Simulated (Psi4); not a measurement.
MP2, SCS-MP2 and SOS-MP2 from spin components

System: tetramethyldisiloxane (C4H14OSi2), singlet, at a GFN2-xTB geometry. Level: MP2/STO-3G in Psi4. Sums are taken with unrounded values, so a last digit can differ.

The Psi4 input:
```
memory 2 GB

molecule mol {
0 1
  C     2.148270    1.529435   -0.107587
  Si    1.580825   -0.189210    0.472457
  C     2.016493   -1.503436   -0.829524
  O    -0.028728   -0.177271    0.714289
  Si   -1.614500   -0.010651    0.387703
  C    -1.953864    1.753202   -0.233527
  C    -2.128104   -1.283731   -0.926669
  H     1.729699    1.783987   -1.077910
  H     1.835949    2.298381    0.592836
  H     3.229183    1.582519   -0.193071
  H     2.114960   -0.527354    1.796029
  H     1.628438   -2.476736   -0.544053
  H     3.090976   -1.600792   -0.950142
  H     1.598106   -1.259042   -1.802540
  H    -2.251217   -0.269474    1.683500
  H    -1.461750    1.945914   -1.183380
  H    -3.016258    1.926620   -0.374100
  H    -1.591540    2.491383    0.475846
  H    -1.870256   -2.291161   -0.613653
  H    -1.633094   -1.101706   -1.877118
  H    -3.198693   -1.259140   -1.104958
}

set basis sto-3g
set reference rhf

energy('mp2')
print_variables()
```

It gave an SCF energy of -802.955312 Eh, a same-spin correlation energy of -0.038941 Eh and an opposite-spin one of -0.285213 Eh.

Question: Work out the MP2, SCS-MP2 (6/5 and 1/3) and SOS-MP2 (1.3 and 0) correlation and total energies.

Answer: MP2: -0.285213 + (-0.038941) = -0.324154 Eh, total -803.279467 Eh, as the program printed. SCS-MP2: 1.2 × (-0.285213) + (-0.038941)/3 = -0.355236 Eh, total -803.310548 Eh. SOS-MP2: 1.3 × (-0.285213) = -0.370777 Eh, total -803.326089 Eh. Opposite spins carry 88 % of the MP2 correlation; same-spin pairs are already kept apart by exchange.
